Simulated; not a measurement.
Reactions of `C=NB(C)[SiH3]`.

Computed with an electronic-structure code on PBE0-D4/def2-TZVP structures; ΔE is electronic, products minus reactants. CCSD(T)/CBS is the MP2 limit (def2-TZVPP, def2-QZVPP) plus CCSD(T) − MP2 in def2-TZVPP, frozen cores. This one scheme is used for every species. One conformer a species, not always the lowest.

(1) Order these by ΔE at CCSD(T)/CBS, lowest first. (Best estimate.)
A. `C=NB(C)[SiH3]` + `O[SiH]` → `[SiH]O[SiH3]` + `C=NBC`
B. `C=NB(C)[SiH3]` + `FC(F)(F)Cl` → `C=NB(C)F` + `FC(F)([SiH3])Cl`
C. `C=NB(C)[SiH3]` → `C=CB(N)[SiH3]`
D. `C=NB(C)[SiH3]` + H₂ → `CB[SiH3]` + `C=N`
E. `C=NB(C)[SiH3]` + `N[SiH2]S` → `CB([SiH3])S` + `C=N[SiH2]N`
F. `C=NB(C)[SiH3]` + `OC1=C(F)C1` → `COC1=C(F)C1` + `C=NB[SiH3]`
G. `C=NB(C)[SiH3]` + `F[CH2][AlH2]` → `[AlH2][CH2][SiH3]` + `C=NB(C)F`
H. `C=NB(C)[SiH3]` + H₂ → `C=NBC` + SiH₄

Largest T1 diagnostic: 0.017, for `C=NB[SiH3]`.

## Answers

(1) G (-260.6 kJ/mol), B (-148.4 kJ/mol), A (-100.9 kJ/mol), C (-45.6 kJ/mol), H (-27.5 kJ/mol), E (+35.8 kJ/mol), F (+84.0 kJ/mol), D (+104.0 kJ/mol).

Wall times of runs on species here: PBE0-D4/def2-TZVP vibrational analysis (16 runs), 0.15 s to 3.7 min each. They ran on 2 to 4 threads of various AMD EPYC, Arm Neoverse and Intel Xeon processors (where recorded). Some shared hosts; development build.
